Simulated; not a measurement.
The numbers below are computed, except where a source is named.
Q: Ionisation of the protactinium ion Pa+, [Rn] 5f2 7s2, to Pa2+, [Rn] 5f2 6d1, under several functionals. Non-relativistic Kohn-Sham, spin-polarised, spherical densities, point nucleus; open shells are filled with parallel spins first (spin-orbit coupling, left out, can overturn this in heavy ions); a radial shooting solver on a logarithmic mesh with Libxc functionals. The NIST Atomic Spectra Database gives 11.9 eV (semi-empirical). Rank these functionals by the error of their Delta-SCF ionisation energy: PBEsol; TASK exchange with Perdew-Wang LDA correlation; TPSS; MS2 meta-GGA; exchange-only B88; LDA (Slater exchange, Perdew-Zunger correlation).

A: From best to worst: LDA (Slater exchange, Perdew-Zunger correlation) 8.715 eV (-3.185); PBEsol 8.329 eV (-3.571); exchange-only B88 8.059 eV (-3.841); MS2 meta-GGA 7.968 eV (-3.932); TPSS 7.956 eV (-3.944); TASK exchange with Perdew-Wang LDA correlation 6.854 eV (-5.046). Relativity is left out here, which matters for elements this heavy. Open shells are spherical and high-spin; term and fine-structure splittings are not resolved.

Run times: 12 timed runs behind this needed 0.25 to 0.41 s of wall time each (median 0.27 s), on one thread (processor not recorded).
